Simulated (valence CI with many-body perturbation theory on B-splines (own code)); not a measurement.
**E1 line list for Bk XVI**

Calculated by configuration interaction combined with many-body perturbation theory (CI+MBPT): four valence electrons over a frozen Dirac-Fock core [Xe] 4f14 5d10, radial functions for each j: 8 s, 8 p, 9 d, 9 f, 6 g, 3 h, 2 i, with the one-electron correlation potential Σ1 (screened to all orders), the two-electron term Σ2, the three-electron term Σ3, Breit, model QED; selected single and double excitations, second order for the rest (own B-spline code, finite nucleus).

No measured levels were compared; by estimate terms of the open shell hold to a few per cent of their energy, and close levels can change places; configurations with another count of f electrons can be misplaced by thousands of cm⁻¹. Core correlation moves these levels by up to 31000 cm⁻¹, and in measured spectra 5 to 20 % of such shifts remained as error; rates that hang on mixing are uncertain with them.

Lines 1 to 50 of 226 in falling wavelength, among levels below 315470 cm⁻¹, chosen from the strongest by gf and those to the six lowest levels. Wavelengths and rates use the calculated energies, so an error of 2000 cm⁻¹ moves a line at 56.24 nm by 1.1 % and its rate by three times that or more. Electric multipoles are in the length gauge, E1 and E2 with the static RPA response of the core. Weak lines are less certain than strong ones. Lines between different terms over intervals too small for the method are left out, as are lines whose strength nearly cancels. Where a level lies close to another of its J and parity, the split of strength between their lines is uncertain. The highest levels of a list are the least certain.

Levels are named by their leading jj configuration (3d3/2^4 stands for four electrons in 3d with j = 3/2), which in mixed levels can hold well under half, so a name can repeat and another be missing. Letters in brackets count levels of one name in rising energy.

| λ vac (nm) | Upper | Lower | A (s⁻¹) | log gf | Branch % |
| --- | --- | --- | --- | --- | --- |
| 56.24 | (5f5/2^2 6s 6p1/2) J=2 [b] | (5f5/2 5f7/2 6s^2) J=1 | 1.96e+07 | -2.33 | 1.1 |
| 54.70 | (5f5/2^2 6s 6p1/2) J=2 [a] | (5f5/2 5f7/2 6s^2) J=3 | 4.32e+07 | -2.01 | 8.7 |
| 53.89 | (5f5/2 5f7/2 6s 6p1/2) J=6 [b] | (5f5/2 5f7/2 6s^2) J=6 | 3.74e+07 | -1.67 | 3.0 |
| 53.79 | (5f5/2^2 6s 6p1/2) J=3 [b] | (5f7/2^2 6s^2) J=4 | 1.27e+07 | -2.41 | 0.6 |
| 53.26 | (5f5/2 5f7/2 6s 6p1/2) J=2 [a] | (5f5/2 5f7/2 6s^2) J=1 | 1.78e+07 | -2.42 | 3.5 |
| 53.22 | (5f5/2 6s 6p1/2^2) J=3 | (5f5/2^2 6s^2) J=4 | 1.43e+06 | -3.37 | 0.0 |
| 52.85 | (5f5/2 5f7/2 6s 6p1/2) J=5 [a] | (5f7/2^2 6s^2) J=6 | 5.60e+07 | -1.59 | 5.5 |
| 52.82 | (5f5/2 5f7/2 6s 6p1/2) J=5 [c] | (5f5/2 5f7/2 6s^2) J=6 | 1.28e+07 | -2.23 | 0.5 |
| 52.77 | (5f5/2 5f7/2 6s 6p1/2) J=3 [c] | (5f7/2^2 6s^2) J=2 | 2.03e+07 | -2.23 | 0.8 |
| 52.57 | (5f5/2^2 6s 6p1/2) J=5 | (5f5/2 5f7/2 6s^2) J=5 | 8.34e+07 | -1.42 | 6.4 |
| 52.56 | (5f5/2^2 6s 6p1/2) J=3 [b] | (5f5/2 5f7/2 6s^2) J=2 | 8.82e+07 | -1.59 | 4.3 |
| 52.34 | (5f5/2 5f7/2 6s 6p1/2) J=3 [a] | (5f5/2 5f7/2 6s^2) J=4 | 7.90e+07 | -1.64 | 9.7 |
| 52.16 | (5f5/2^2 6s 6p1/2) J=4 | (5f5/2^2 6s^2) J=4 | 3.44e+08 | -0.90 | 92.2 |
| 51.93 | (5f5/2 5f7/2 6s 6p1/2) J=5 [b] | (5f7/2^2 6s^2) J=4 | 1.82e+07 | -2.09 | 1.0 |
| 51.61 | (5f5/2 5f7/2 6s 6p1/2) J=1 [b] | (5f7/2^2 6s^2) J=2 | 6.22e+07 | -2.13 | 3.2 |
| 51.56 | (5f5/2 5f7/2 6s 6p1/2) J=1 [a] | (5f5/2 5f7/2 6s^2) J=1 | 7.35e+07 | -2.06 | 19.6 |
| 51.49 | (5f5/2 5f7/2 6s 6p1/2) J=5 [a] | (5f5/2 5f7/2 6s^2) J=4 | 2.13e+08 | -1.03 | 20.8 |
| 51.46 | (5f5/2 5f7/2 6s 6p1/2) J=2 [a] | (5f5/2 5f7/2 6s^2) J=2 | 7.33e+07 | -1.84 | 14.2 |
| 51.30 | (5f5/2 5f7/2 6s 6p1/2) J=4 [a] | (5f5/2 5f7/2 6s^2) J=3 | 8.98e+07 | -1.50 | 5.6 |
| 51.27 | (5f5/2^2 6s 6p1/2) J=2 [a] | (5f5/2^2 6s^2) J=2 | 1.03e+08 | -1.69 | 20.6 |
| 51.15 | (5f5/2 5f7/2 6s 6p1/2) J=3 [d] | (5f7/2^2 6s^2) J=2 | 1.36e+08 | -1.43 | 5.5 |
| 51.09 | (5f5/2 5f7/2 6s 6p1/2) J=5 [c] | (5f7/2^2 6s^2) J=4 | 4.49e+07 | -1.71 | 1.7 |
| 50.57 | (5f5/2 5f7/2 6s 6p1/2) J=6 [c] | (5f5/2 5f7/2 6s^2) J=6 | 1.29e+07 | -2.19 | 2.1 |
| 50.57 | (5f5/2 5f7/2 6s 6p1/2) J=4 [b] | (5f5/2 5f7/2 6s^2) J=3 | 1.87e+08 | -1.19 | 17.1 |
| 50.52 | (5f5/2^2 6s 6p1/2) J=2 [b] | (5f5/2 5f7/2 6s^2) J=3 | 1.53e+08 | -1.53 | 8.2 |
| 50.32 | (5f5/2 6s 6p1/2^2) J=2 | (5f7/2 6s^2 6p1/2) J=3 | 1.26e+06 | -3.62 | 0.0 |
| 50.24 | (5f5/2 5f7/2 6s 6p1/2) J=3 [b] | (5f7/2^2 6s^2) J=4 | 7.24e+07 | -1.72 | 3.0 |
| 50.08 | (5f5/2 5f7/2 6s 6p1/2) J=4 [e] | (5f7/2^2 6s^2) J=4 | 6.54e+07 | -1.65 | 5.1 |
| 49.87 | (5f5/2 5f7/2 6s 6p1/2) J=1 [a] | (5f5/2 5f7/2 6s^2) J=2 | 1.41e+08 | -1.80 | 37.7 |
| 49.79 | (5f5/2 5f7/2 6s 6p1/2) J=1 [a] | (5f5/2^2 6s^2) J=0 | 1.33e+08 | -1.83 | 35.6 |
| 49.72 | (5f5/2 5f7/2 6s 6p1/2) J=4 [a] | (5f5/2 5f7/2 6s^2) J=5 | 3.32e+08 | -0.96 | 20.6 |
| 49.53 | (5f5/2 5f7/2 6s 6p1/2) J=5 [a] | (5f5/2 5f7/2 6s^2) J=5 | 1.22e+08 | -1.31 | 11.9 |
| 49.41 | (5f5/2^2 6s 6p1/2) J=3 [b] | (5f5/2 5f7/2 6s^2) J=4 | 8.40e+07 | -1.67 | 4.1 |
| 49.38 | (5f5/2^2 6s 6p1/2) J=3 [a] | (5f5/2^2 6s^2) J=2 | 3.96e+07 | -1.99 | 1.4 |
| 49.38 | (5f5/2^2 6s 6p1/2) J=1 [b] | (5f5/2 5f7/2 6s^2) J=1 | 5.69e+08 | -1.20 | 25.8 |
| 49.38 | (5f5/2 6s 6p1/2^2) J=3 | (5f7/2 6s^2 6p1/2) J=4 | 1.08e+08 | -1.56 | 2.9 |
| 49.18 | (5f5/2 5f7/2 6s 6p1/2) J=2 [c] | (5f5/2 5f7/2 6s^2) J=1 | 6.03e+08 | -0.96 | 49.0 |
| 49.16 | (5f5/2 5f7/2 6s 6p1/2) J=3 [b] | (5f5/2 5f7/2 6s^2) J=2 | 4.07e+07 | -1.99 | 1.7 |
| 49.15 | (5f5/2 5f7/2 6s 6p1/2) J=6 [b] | (5f7/2^2 6s^2) J=6 | 4.15e+08 | -0.71 | 33.7 |
| 49.15 | (5f5/2 5f7/2 6s 6p1/2) J=4 [f] | (5f7/2^2 6s^2) J=4 | 2.33e+07 | -2.12 | 1.3 |
| 49.09 | (5f5/2 6s 6p1/2^2) J=3 | (5f7/2 6s^2 6p1/2) J=3 | 9.53e+07 | -1.62 | 2.5 |
| 49.05 | (5f5/2^2 6s 6p1/2) J=3 [b] | (5f5/2 5f7/2 6s^2) J=3 | 3.80e+08 | -1.02 | 18.5 |
| 49.00 | (5f5/2 5f7/2 6s 6p1/2) J=5 [b] | (5f7/2^2 6s^2) J=6 | 2.82e+07 | -1.95 | 1.5 |
| 48.84 | (5f7/2 6s 6p1/2^2) J=4 | (5f5/2^2 6s^2) J=4 | 2.73e+06 | -3.06 | 0.1 |
| 48.83 | (5f5/2 5f7/2 6s 6p1/2) J=3 [a] | (5f5/2^2 6s^2) J=2 | 4.66e+08 | -0.93 | 57.3 |
| 48.77 | (5f7/2^2 6s 6p1/2) J=4 | (5f7/2^2 6s^2) J=4 | 2.52e+08 | -1.09 | 19.9 |
| 48.63 | (5f5/2 5f7/2 6s 6p1/2) J=3 [c] | (5f7/2^2 6s^2) J=4 | 6.78e+07 | -1.77 | 2.8 |
| 48.62 | (5f5/2^2 6s 6p1/2) J=5 | (5f5/2^2 6s^2) J=4 | 1.15e+09 | -0.35 | 88.4 |
| 48.61 | (5f5/2^2 5f7/2 6s) J=5 | (5f7/2^2 6s^2) J=4 | 6.69e+07 | -1.58 | 33.4 |
| 48.49 | (5f5/2 5f7/2 6s 6p1/2) J=5 [d] | (5f5/2 5f7/2 6s^2) J=6 | 1.55e+08 | -1.22 | 7.1 |

**Question.** How does gf follow from A for the line at 49.05 nm?

**Answer.** gf = 1.4992 × (2J+1)_upper × A / σ², with σ = 203873 cm⁻¹ and 2J+1 = 7: gf = 0.0958.

Timing: the run behind this took 15 min (wall time) on one thread of Arm Neoverse N1. The host was shared with other jobs.
